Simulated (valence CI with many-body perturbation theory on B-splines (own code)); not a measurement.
Md XXXVII: key properties

Computed by valence CI with perturbative core correlation (CI+MBPT): five valence electrons over a frozen Dirac-Fock core [Kr] 4d10 4f14, a basis of 9 s, 9 p, 8 d, 6 f, 3 g, 1 h functions for each j, with the one-electron correlation potential Σ1 (screened to all orders), the two-electron term Σ2, the three-electron term Σ3, Breit, model QED; selected single and double excitations, second order for the rest, scaled by the run's own slope (own B-spline code, finite nucleus).

No measured spectrum was set against this ion. As an estimate, large intervals hold to a few tenths of a per cent, small ones and those within an open d or f shell to about a per cent. The list stops below the first excitations out of the core.

Levels are named by their leading jj configuration (3d3/2^4 stands for four electrons in 3d with j = 3/2), which in mixed levels can hold well under half, so a name can repeat and another be missing.

Rates and lifetimes use the calculated energies. Strong lines usually hold to 10 to 20 %, long lifetimes can be off by a factor of two.

Question: What is the ground level?

Answer: (5s^2 5p1/2^2 5p3/2) J=3/2, composition 48 % 5s²5p³ ²P° + 27 % 5s²5p³ ²D° + 24 % 5s²5p³ ⁴S°, g = 1.347.

Question: Where does the other parity begin?

Answer: At (5s^2 5p1/2^2 5d3/2) J=3/2, 1073600 cm⁻¹.

Question: What is the ionisation energy?

Answer: 1281.5 eV; NIST lists 1290 ± 60 eV (theoretical).

Question: Among levels below 2063900 cm⁻¹, which E1 lines absorb most strongly from the ground level?

Answer: to (5s 5p1/2^2 5p3/2^2) J=3/2 at 5.501 nm, f = 0.535; to (5s^2 5p1/2^2 5d5/2) J=5/2 at 7.691 nm, f = 0.533; to (5s 5p1/2^2 5p3/2^2) J=5/2 at 5.805 nm, f = 0.205.

Question: How well does LS coupling describe the low levels?

Answer: Among the lowest 9 levels the leading LS term, summed over configurations, holds 62 % on average. For single configurations the figures are 61 % in LS and 98 % in jj coupling. Terms mix most in the J = 5/2 level at 1300300 cm⁻¹, where the leading one holds 34 %.

Timing: the run behind this took 1.9 min of wall time on one thread of Arm Neoverse V1. The host was shared with other jobs, which can slow a run.
